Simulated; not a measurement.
Consider the ligand exchange at a B–Br bond: `CB(Cl)Br` + CH₃NH₂ → `CNB(C)Cl` + HBr.

Program: an electronic-structure code. Geometries: PBE0-D4/def2-TZVP. ΔE: electronic, gas phase. CCSD(T)/CBS adds triple-zeta CCSD(T) − MP2 to the extrapolated MP2 energy (def2 sets, frozen cores). Functionals use def2-TZVPP. B3LYP here is the variant with VWN-RPA as its local correlation; programs differ in this. HSE06 is defined as in plane-wave codes. For Br outer-core shells are correlated without core-valence functions, which leaves a few kJ/mol of doubt a bond. Scalar relativity is left out up to krypton. One conformer a species, not always the lowest.

| level | ΔE (kJ/mol) | difference from CCSD(T)/CBS |
| --- | --- | --- |
| LDA (SPW92) | -74.2 | -13.6 |
| PBE-D4 | -59.8 | 0.8 |
| revPBE-D4 | -59.3 | 1.3 |
| BLYP-D4 | -64.7 | -4.1 |
| r2SCAN-D4 | -60.7 | -0.1 |
| B97M-V | -60.3 | 0.3 |
| PBE0-D4 | -61.3 | -0.7 |
| r2SCANh-D4 | -61.2 | -0.6 |
| r2SCAN0-D4 | -61.9 | -1.3 |
| HSE06-D4 | -60.9 | -0.3 |
| BHLYP-D4 | -65.9 | -5.3 |
| CAM-B3LYP-D4 | -71.1 | -10.5 |
| ωB97X-V | -62.6 | -2.0 |
| ωB97M-V | -64.0 | -3.4 |
| PBE-QIDH | -60.1 | 0.5 |
| PBE | -57.8 | 2.8 |
| revPBE | -51.6 | 9.0 |
| BLYP | -60.7 | -0.1 |
| r2SCAN | -59.7 | 0.9 |
| PBE0 | -59.5 | 1.1 |
| B3LYP | -63.1 | -2.5 |
| r2SCANh | -60.2 | 0.4 |
| r2SCAN0 | -60.9 | -0.3 |
| HSE06 | -59.3 | 1.3 |
| BHLYP | -65.4 | -4.8 |
| RPA@PBE/def2-TZVPP | -61.2 | -0.6 |
| HF/def2-SVP | -71.3 | -10.7 |
| MP2/def2-SVP | -72.2 | -11.6 |
| CCSD/def2-SVP | -75.8 | -15.2 |
| CCSD(T)/def2-SVP | -75.5 | -14.9 |
| HF/def2-TZVPP | -60.7 | -0.1 |
| MP2/def2-TZVPP | -59.0 | 1.6 |
| SCS-MP2/def2-TZVPP | -60.1 | 0.5 |
| CCSD/def2-TZVPP | -63.4 | -2.8 |
| CCSD(T)/def2-TZVPP | -62.9 | -2.3 |
| MP2/def2-QZVPP | -57.9 | 2.7 |
| SCS-MP2/def2-QZVPP | -59.3 | 1.3 |
| HF/CBS(def2) | -61.6 | -1.0 |
| MP2/CBS(def2) | -56.6 | 4.0 |
| CCSD/CBS(def2) | -61.1 | -0.5 |
| CCSD(T)/CBS | -60.6 | 0 |

Largest T1 diagnostic among the species: 0.011.

At CCSD(T), def2-SVP lies −14.9 kJ/mol from the extrapolated value and def2-TZVPP −2.3 kJ/mol. Leaving LDA and LC-ωPBE aside and taking each functional with its dispersion term where it has one, the values spread over 11.8 kJ/mol, from CAM-B3LYP-D4 to revPBE-D4. LDA lies −16.4 kJ/mol from PBE without D4. From BLYP to BHLYP (50 % exact exchange), in def2-TZVPP and without D4, ΔE moves by −4.8 kJ/mol.

CCSD(T)/CBS has its own doubt, a few kJ/mol and more with outer-core shells, so smaller differences from it don't rank the levels.

Wall-clock times of runs on species here (2 to 12 atoms): revPBE-D4/def2-TZVPP single point (4 runs), 0.59 to 3.1 s each on 2 to 4 threads; BHLYP-D4/def2-TZVPP single point (4 runs), 0.4 to 5.5 s each on 2 to 4 threads; B3LYP-D4/def2-TZVPP single point (4 runs), 0.55 to 7.5 s each on 2 to 4 threads; r2SCAN-D4/def2-TZVPP single point (4 runs), 1.1 to 6.5 s each on 2 to 4 threads; CCSD(T)/def2-TZVPP single point (4 runs), 0.89 s to 2.5 min each on 2 to 4 threads, plus one NVIDIA H100 GPU for one of the runs; PBE0-D4/def2-TZVP vibrational analysis (4 runs), 3.5 s to 3.1 min each on 2 to 4 threads. They ran on AMD EPYC 7R13 or Arm Neoverse V2 (where recorded). Some hosts and some GPUs were shared, and the program was a development build.
